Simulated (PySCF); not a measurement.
## Isomers of C6H12O: computed energies against enthalpies of formation

**The experiment to reproduce.**

CRC Handbook of Chemistry and Physics lists, for the gas at 298.15 K: enthalpy of formation of `OC1CCCCC1` (cyclohexanol) -286.2 kJ/mol; enthalpy of formation of `C=COCCCC` -182.6 kJ/mol.

The runs below try to reproduce these values; the comparison stands at the end.

Differences of these values give the isomerisation enthalpies. Geometries: GFN2-xTB; runs in PySCF, gas phase, with a dispersion term only where the level names one. Total electronic energies (Eh):

```csv
SMILES,PBE0/pcSseg-1
OC1CCCCC1,-310.69074
C=COCCCC,-310.64738
```

Geometry of `OC1CCCCC1` (Å):
```
atom  x, y, z in Å
O1     2.5045    0.8372    0.1454
C2     1.1754    0.4431    0.4118
C3     0.1599    1.3394   -0.3033
C4    -1.2655    0.9253    0.0485
C5    -1.5055   -0.5358   -0.3195
C6    -0.4966   -1.4348    0.3894
C7     0.9289   -1.0215    0.0373
H8     2.6627    0.7523   -0.8020
H9     1.0667    0.5633    1.4952
H10    0.3094    1.2556   -1.3841
H11    0.3347    2.3791   -0.0205
H12   -1.4266    1.0600    1.1203
H13   -1.9755    1.5647   -0.4798
H14   -2.5208   -0.8271   -0.0433
H15   -1.4053   -0.6590   -1.4007
H16   -0.6387   -1.3569    1.4696
H17   -0.6585   -2.4761    0.1036
H18    1.0918   -1.1475   -1.0376
H19    1.6491   -1.6519    0.5622
```

Geometry of `C=COCCCC` (Å):
```
atom  x, y, z in Å
C1     3.5128    0.0879   -0.1807
C2     2.8634   -0.8391    0.5063
O3     1.5332   -0.9737    0.7007
C4     0.6806   -0.0152    0.1055
C5    -0.7572   -0.3714    0.4641
C6    -1.7528    0.6145   -0.1397
C7    -3.1894    0.2543    0.2176
H8     3.0245    0.8934   -0.6982
H9     4.5840    0.0575   -0.2419
H10    3.3833   -1.6393    1.0171
H11    0.8146   -0.0216   -0.9854
H12    0.9290    0.9887    0.4774
H13   -0.9661   -1.3803    0.1043
H14   -0.8530   -0.3800    1.5511
H15   -1.5302    1.6206    0.2228
H16   -1.6403    0.6212   -1.2261
H17   -3.8818    0.9685   -0.2219
H18   -3.4374   -0.7378   -0.1526
H19   -3.3271    0.2612    1.2964
```

Zero-point and thermal terms are left out, so the computed numbers are electronic energies.

## Comparison

Relative to `OC1CCCCC1`, the lowest by measurement, in kJ/mol (measured: enthalpies at 298.15 K; computed: electronic energies):

```csv
SMILES,measured,PBE0/pcSseg-1
OC1CCCCC1,0.0,0.0
C=COCCCC,103.6,113.9
```

Measured values: -286.2 kJ/mol (298.15 K; CRC Handbook of Chemistry and Physics) for the first row; the others come from the same table. Unsigned miss: PBE0/pcSseg-1 10.3 kJ/mol. One conformer stands for `OC1CCCCC1` and `C=COCCCC`, not necessarily the lowest, while the measurement averages over conformers. Where a level misses, the cause wasn't examined.

Timing: of two timed runs behind this (PBE0/pcSseg-1 NMR shielding; inputs of 19 atoms), the shorter took 24 s of wall time and the longer 40 s, on one thread (processor not recorded).
